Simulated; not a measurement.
Isoelectronic series with 31 electrons, all held in the configuration [Ar] 3d10 4s2 4p1, which need not be the ground one along the series. All-electron calculation, scalar-relativistic Kohn-Sham, PBE, spin-unpolarised, spherical densities, finite nucleus; Fermi nuclear charge, rms radius of each element as measured or else 0.836 A^(1/3) + 0.57 fm. Program: a radial shooting solver on a logarithmic mesh with Libxc functionals. Total energies (hartree) and orbital eigenvalues (eV):

| ion | E (hartree) | 4p | 4s | 3d |
|---|---|---|---|---|
| No71+ | -31801.0504 | -5394.272 | -6010.699 | -9364.901 |
| Lr72+ | -32569.7891 | -5542.293 | -6188.094 | -9610.367 |
| Rf73+ | -33352.7574 | -5692.560 | -6369.272 | -9859.088 |
| Db74+ | -34149.8159 | -5845.093 | -6554.242 | -10111.08 |
| Sg75+ | -34961.3039 | -5999.906 | -6743.099 | -10366.34 |
| Bh76+ | -35787.5782 | -6157.013 | -6935.942 | -10624.89 |
| Hs77+ | -36629.2830 | -6316.430 | -7132.927 | -10886.71 |
| Mt78+ | -37485.2790 | -6478.182 | -7333.874 | -11151.85 |
| Ds79+ | -38357.5389 | -6642.274 | -7539.190 | -11420.28 |
| Rg80+ | -39246.9493 | -6808.721 | -7749.087 | -11692.00 |
| Cn81+ | -40152.6799 | -6977.546 | -7963.442 | -11967.03 |
| Fl83+ | -42016.6921 | -7322.393 | -8406.387 | -12527.06 |
| Mc84+ | -42976.5521 | -7498.446 | -8635.373 | -12812.05 |
| Lv85+ | -43954.5929 | -7676.949 | -8869.343 | -13100.39 |
| Ts86+ | -44952.6995 | -7857.913 | -9108.722 | -13392.06 |
| Og87+ | -45971.0038 | -8041.359 | -9353.581 | -13687.07 |

Timing: 16 timed runs behind this took 0.09 to 0.13 s of wall time each (median 0.11 s), on one thread (processor not recorded).
